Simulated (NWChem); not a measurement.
System: C2H5NOSi; SMILES N1[SiH2]OC=1C

Output (shortened):

```
             Northwest Computational Chemistry Package (NWChem) 7.3.0
             --------------------------------------------------------

                             Geometry "geometry" -> ""
                             -------------------------

 Output coordinates in angstroms (scale by  1.889725989 to convert to a.u.)

  No.       Tag          Charge          X              Y              Z
 ---- ---------------- ---------- -------------- -------------- --------------
    1 C                    6.0000     0.00600800     2.19150300    -0.00011200
    2 C                    6.0000     0.09764000     0.70303300     0.00138700
    3 N                    7.0000     1.16670100    -0.04620500     0.00833000
    4 Si                  14.0000    -0.01059000    -1.38652400    -0.00049000
    5 O                    8.0000    -1.10827600    -0.00141000    -0.00675900
    6 H                    1.0000    -0.57515300     2.53215000     0.88042500
    7 H                    1.0000     1.01730900     2.63295800     0.01661100
    8 H                    1.0000    -0.54419100     2.53168900    -0.90061700
    9 H                    1.0000    -0.12576300    -2.22343500    -1.23787000
   10 H                    1.0000    -0.14469000    -2.22587000     1.23333500

 Effective nuclear repulsion energy (a.u.)     223.6629844614

                              NWChem Property Module
                              ----------------------

                                 NWChem DFT Module
                                 -----------------

 Summary of "ao basis" -> "ao basis" (spherical)
 ------------------------------------------------------------------------------
       Tag                 Description            Shells   Functions and Types
 ---------------- ------------------------------  ------  ---------------------
 C                          6-31+g*                  8       18   4s3p1d
 N                          6-31+g*                  8       18   4s3p1d
 Si                         6-31+g*                 10       22   5s4p1d
 O                          6-31+g*                  8       18   4s3p1d
 H                          6-31+g*                  2        2   2s

            General Information
            -------------------
          SCF calculation type: DFT
          Wavefunction type:  closed shell.
          No. of atoms     :    10
          No. of electrons :    46
           Alpha electrons :    23
            Beta electrons :    23
          Charge           :     0
          Spin multiplicity:     1
          Use of symmetry is: off; symmetry adaption is: off
          Maximum number of iterations: 150
          AO basis - number of functions:   104
                     number of shells:    52
          Convergence on energy requested:  1.00D-06
          Convergence on density requested:  1.00D-05
          Convergence on gradient requested:  5.00D-04

              XC Information
              --------------
                         PBE0 Method XC Functional
                     Hartree-Fock (Exact) Exchange  0.250
          PerdewBurkeErnzerhof Exchange Functional  0.750
            Perdew 1991 LDA Correlation Functional  1.000 local
           PerdewBurkeErnz. Correlation Functional  1.000 non-local

             Grid Information
             ----------------
          Grid used for XC integration:  medium
          Radial quadrature: Mura-Knowles
          Angular quadrature: Lebedev.
          Tag              B.-S. Rad. Rad. Pts. Rad. Cut. Ang. Pts.
          ---              ---------- --------- --------- ---------
          C                   0.70       49          14.0       434
          N                   0.65       49          11.0       434
          Si                  1.10       88          14.0       590
          O                   0.60       49          11.0       434
          H                   0.35       45          13.0       434
          Grid pruning is: on
          Number of quadrature shells:   509
          Spatial weights used:  Erf1

      Superposition of Atomic Density Guess
      -------------------------------------

 Sum of atomic energies:        -495.68830791

      Non-variational initial energy
      ------------------------------

 Total energy =    -498.212743
 1-e energy   =   -1125.120322
 2-e energy   =     403.244594
 HOMO         =      -0.365517
 LUMO         =       0.008728

   convergence    iter        energy       DeltaE   RMS-Dens  Diis-err
 ---------------- ----- ----------------- --------- --------- ---------
 d= 0,ls=0.0,diis     1   -498.2056710052 -7.22D+02  2.18D-02  1.01D+00
 d= 0,ls=0.0,diis     2   -498.0956189923  1.10D-01  1.27D-02  2.20D+00
 d= 0,ls=0.0,diis     3   -498.3250036248 -2.29D-01  2.93D-03  4.12D-02
 d= 0,ls=0.0,diis     4   -498.3261237481 -1.12D-03  1.40D-03  3.69D-02
 d= 0,ls=0.0,diis     5   -498.3298613731 -3.74D-03  3.99D-04  1.07D-03
  Resetting Diis
 d= 0,ls=0.0,diis     6   -498.3299798014 -1.18D-04  8.55D-05  3.45D-05
 d= 0,ls=0.0,diis     7   -498.3299837716 -3.97D-06  6.72D-05  4.04D-06
 d= 0,ls=0.0,diis     8   -498.3299835590  2.13D-07  3.64D-05  5.62D-06
 d= 0,ls=0.0,diis     9   -498.3299843103 -7.51D-07  2.49D-06  6.83D-08

         Total DFT energy =     -498.329984310272
      One electron energy =    -1128.633321532355
           Coulomb energy =      455.391901305831
    Exchange-Corr. energy =      -48.751548545152
 Nuclear repulsion energy =      223.662984461404

 Numeric. integr. density =       46.000008972391

                       DFT Final Molecular Orbital Analysis
                       ------------------------------------

 Vector   21  Occ=2.000000D+00  E=-3.601840D-01
              MO Center= -2.7D-01, -1.1D+00,  1.8D-04, r^2= 3.9D+00
   Bfn.  Coefficient  Atom+Function         Bfn.  Coefficient  Atom+Function
  ----- ------------  ---------------      ----- ------------  ---------------
    63      0.297239   4 Si pz               81     -0.288469   5 O  pz
   102     -0.278130   9 H  s               104      0.279302  10 H  s
   101     -0.208992   9 H  s               103      0.209990  10 H  s
    85     -0.205133   5 O  pz               23     -0.159825   2 C  pz
     5      0.126915   1 C  pz               59     -0.118748   4 Si pz

 Vector   22  Occ=2.000000D+00  E=-2.939731D-01
              MO Center=  2.0D-01,  6.2D-02,  2.1D-03, r^2= 2.1D+00
   Bfn.  Coefficient  Atom+Function         Bfn.  Coefficient  Atom+Function
  ----- ------------  ---------------      ----- ------------  ---------------
    41      0.429458   3 N  pz               81     -0.399137   5 O  pz
    45      0.310639   3 N  pz               85     -0.298248   5 O  pz
    23      0.202406   2 C  pz               27      0.129240   2 C  pz
    89     -0.100278   5 O  pz              100      0.061139   8 H  s
    96     -0.060720   6 H  s                75     -0.057951   4 Si d  1

 Vector   23  Occ=2.000000D+00  E=-2.893669D-01
              MO Center=  7.3D-01,  8.5D-03,  4.9D-03, r^2= 2.2D+00
   Bfn.  Coefficient  Atom+Function         Bfn.  Coefficient  Atom+Function
  ----- ------------  ---------------      ----- ------------  ---------------
    39      0.429579   3 N  px               79      0.311265   5 O  px
    43      0.249553   3 N  px               42      0.244337   3 N  s
    83      0.243522   5 O  px               40      0.236269   3 N  py
    61     -0.201617   4 Si px               62     -0.154410   4 Si py
    38      0.135288   3 N  s                44      0.124070   3 N  py

 Vector   24  Occ=0.000000D+00  E=-2.480119D-02
              MO Center= -9.8D-02, -1.8D+00, -1.4D-03, r^2= 4.9D+00
   Bfn.  Coefficient  Atom+Function         Bfn.  Coefficient  Atom+Function
  ----- ------------  ---------------      ----- ------------  ---------------
    10      1.326486   1 C  s                65      0.975849   4 Si px
    30     -0.904065   2 C  py               46     -0.801424   3 N  s
    86      0.777283   5 O  s                28     -0.601335   2 C  s
    69      0.498410   4 Si px               68     -0.446662   4 Si s
    61      0.409645   4 Si px               48      0.398361   3 N  py

 Vector   25  Occ=0.000000D+00  E=-4.719958D-03
              MO Center=  2.5D-01,  4.9D-01, -3.1D-04, r^2= 3.0D+00
   Bfn.  Coefficient  Atom+Function         Bfn.  Coefficient  Atom+Function
  ----- ------------  ---------------      ----- ------------  ---------------
    27      0.542990   2 C  pz               23      0.519271   2 C  pz
    31      0.411000   2 C  pz               67     -0.338798   4 Si pz
    45     -0.328090   3 N  pz               41     -0.318483   3 N  pz
    13     -0.296381   1 C  pz              102     -0.284820   9 H  s
   104      0.285793  10 H  s               100      0.275343   8 H  s

 Vector   26  Occ=0.000000D+00  E= 8.503100D-03
              MO Center=  1.9D-02,  4.8D-01,  3.3D-04, r^2= 1.2D+01
   Bfn.  Coefficient  Atom+Function         Bfn.  Coefficient  Atom+Function
  ----- ------------  ---------------      ----- ------------  ---------------
    10      6.998226   1 C  s                30     -4.262247   2 C  py
    28     -3.984034   2 C  s                68     -3.887336   4 Si s
    12     -1.944628   1 C  py               70     -1.425203   4 Si py
    66     -0.909514   4 Si py               64     -0.745057   4 Si s
    46      0.730587   3 N  s                 6      0.380254   1 C  s

     Multipole analysis of the density
     ---------------------------------

     L   x y z        total         alpha         beta         nuclear
     -   - - -        -----         -----         ----         -------
     0   0 0 0     -0.000000    -23.000000    -23.000000     46.000000

     1   1 0 0     -0.345708      0.392326      0.392326     -1.130360
     1   0 1 0     -0.073844     -0.857684     -0.857684      1.641524
     1   0 0 1     -0.003579      0.001128      0.001128     -0.005835

     2   2 0 0    -32.430805    -53.911818    -53.911818     75.392832
     2   1 1 0     -0.191516     -1.484371     -1.484371      2.777225
     2   1 0 1     -0.031032     -0.206019     -0.206019      0.381005
     2   0 2 0    -21.750421   -168.649741   -168.649741    315.549061
     2   0 1 1     -0.003700     -0.022158     -0.022158      0.040616
     2   0 0 2    -27.621484    -22.097109    -22.097109     16.572733

 *** CALLING NEW AORESP DRIVER FOR CLOSED AND OPEN SHELLS ***
 Entering AOResponse driver routine

--------------------------------------------------------------------------------

          -----------------------------------------------
          Solving response equations for perturbing field
          -----------------------------------------------

 number of frequencies:     1
 frequency in a.u.:  0.4280000E-01
 Perturbing field: electric
 Using El. Dipole Length Gauge

 Setting up CPKS with frequency omega =      0.04280000 a.u.

                            NWChem Dynamic CPHF Module
                            --------------------------

    scftype = RHF
    nclosed =   23
      nopen =    0
  variables =     3726
  num. vecs =        3
  tolerance =   1.0D-04
  max. iter =   50

 SCF residual:    1.1593869455465374E-004

Iterative solution of linear equations
  No. of variables     3726
  No. of equations        3
  Maximum subspace       30
       Convergence  1.0D-04

   iter   nsub   residual    time
   ----  ------  --------  ---------
     1      3    6.63D+00      56.1
     2      6    3.55D+00      80.5
     3      9    3.97D-01     104.8
     4     12    1.23D-01     129.2
     5     15    1.62D-02     153.7
     6     18    2.84D-03     178.6
     7     21    4.89D-04     203.0
     8     24    9.57D-05     227.6

 Electric Dipole Response Matrix (nonzero elements):

              1        2        3
    1   49.0902  -1.0049   0.0231
    2   -1.0049  70.1652  -0.0199
    3    0.0231  -0.0199  44.9453

 ------------------------------------------
 average:        54.73356 + I       0.00000

 DFT Linear Response polarizability / au
 Frequency  =       0.0428000 / au
 Wavelength =    1064.5643224 / nm
              X              Y              Z
 -----------------------------------------------
 X      49.0902094     -1.0048959      0.0230822
 Y      -1.0049078     70.1652015     -0.0198726
 Z       0.0230501     -0.0199052     44.9452665
 -----------------------------------------------
 Eigenvalues =      49.0425218     70.2130258     44.9451298
 Isotropic   =      54.7335591
 Anisotropic =      23.4887785
 -----------------------------------------------

 Magnetic Dipole Response Matrix (nonzero elements):
```

Level: PBE0/6-31+G* (spherical d). The geometry was optimised at PBE-D3(BJ)/def2-SVP.

**Question.** Reconstruct the input file.

**Answer.** One answer among several that fit: the input that was run:
```
start job
memory heap 200 mb stack 900 mb global 1100 mb
geometry units angstroms noautosym nocenter noautoz
  C      0.006008     2.191503    -0.000112
  C      0.097640     0.703033     0.001387
  N      1.166701    -0.046205     0.008330
  Si    -0.010590    -1.386524    -0.000490
  O     -1.108276    -0.001410    -0.006759
  H     -0.575153     2.532150     0.880425
  H      1.017309     2.632958     0.016611
  H     -0.544191     2.531689    -0.900617
  H     -0.125763    -2.223435    -1.237870
  H     -0.144690    -2.225870     1.233335
end
basis spherical
  * library 6-31+g*
end
dft
  xc pbe0
  iterations 150
end
property
  response 1 0.0428
end
task dft property
```
